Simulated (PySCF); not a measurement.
AlAsF2H4, neutral, multiplicity 1. Atoms are numbered in the order given.

```xyz
8

Al     1.3571     0.4520     0.0000
H      1.4995     2.0166     0.0000
F      1.6145    -0.4008     1.4189
F      1.6145    -0.4008    -1.4189
As    -1.2786    -0.0032     0.0000
H     -2.1681     0.4458    -1.1397
H     -1.6723    -1.4637     0.0000
H     -2.1681     0.4458     1.1397
```
Charge 0, spin multiplicity 1.

Geometry optimised at B3LYP-D3(BJ)/def2-SVP. The structure was generated by enumeration; whether it is a known compound was not checked.

Method: HF/pcSseg-1 (PySCF).

GIAO shieldings, no solvent; atoms alike by connectivity are averaged. δ = σ(ref) − σ: ¹H against TMS (σ = 31.99 ppm); ¹⁹F against CFCl3 (σ = 238.5 ppm); ⁷⁵As against AsH3 (σ = 1982.6 ppm), references at their B3LYP-D3(BJ)/def2-TZVP geometries, non-relativistic.

| nucleus | atoms | count | δ (ppm) |
|---|---|---|---|
| ¹H | H2 | 1 | 4.24 |
| ¹H | H6, H7, H8 | 3 | 4.02 |
| ¹⁹F | F3, F4 | 2 | -146.6 |
| ⁷⁵As | As5 | 1 | 101.8 |
